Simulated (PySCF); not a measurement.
In(NH3)Et3, C6H18InN.
Structure used (PBE0-D3(BJ)/def2-SVP), in Å, numbered top down from 1:
```
atom  x, y, z in Å
In1    0.0005    0.0330   -0.5675
N2    -0.0426   -0.1051    1.8642
H3    -0.2637   -1.0511    2.1725
H4    -0.7408    0.5199    2.2651
H5     0.8605    0.1455    2.2647
C6     2.1944   -0.0101   -0.7168
C7     2.8400   -1.2374   -0.0831
H8     2.5907    0.9154   -0.2632
H9     2.4646    0.0498   -1.7851
H10    3.9420   -1.2390   -0.1684
H11    2.6137   -1.3198    0.9951
H12    2.4827   -2.1730   -0.5443
C13   -1.0431    1.9655   -0.6833
C14   -0.3468    3.0937    0.0690
H15   -2.0734    1.8265   -0.3119
H16   -1.1482    2.2300   -1.7493
H17   -0.8886    4.0550    0.0052
H18   -0.2342    2.8726    1.1455
H19    0.6705    3.2755   -0.3156
C20   -1.1340   -1.8244   -0.8819
C21   -2.4987   -1.8429   -0.2019
H22   -0.5145   -2.6702   -0.5356
H23   -1.2514   -1.9733   -1.9688
H24   -3.0492   -2.7878   -0.3628
H25   -2.4237   -1.7131    0.8926
H26   -3.1482   -1.0292   -0.5645
```

Computed at PBE0/pcSseg-1 (def2-TZVP on In) (PySCF, non-relativistic but for the core potentials past Kr), with Q(14N) = 0.02044 b: N2, 14N (I = 1): χzz = -3.677 MHz, η = 0.001.

(1) Where would the pure quadrupole (NQR) lines of 14N at N2 fall for the rigid, isolated species?

Results:

(1) From ν± = (3/4)|χ|(1 ± η/3) and ν0 = |χ|η/2: ν+ 2.759 MHz, ν− 2.757 MHz, ν0 0.002 MHz (nitrogen bonded to In and 3 H).

In a crystal, neighbours and librations shift these lines. Atoms past krypton carry effective core potentials; spin–orbit coupling is left out. With a basis this small, the couplings can be 20 % off.

One conformer stands for the species.

Cost: the PBE0/pcSseg-1 In:def2-TZVP NMR shielding run behind this (26 atoms in its input) took 3.3 min (wall time) on one thread of AMD EPYC, with a peak memory of 1.4 GiB. The host was shared with other jobs, which can slow a run.
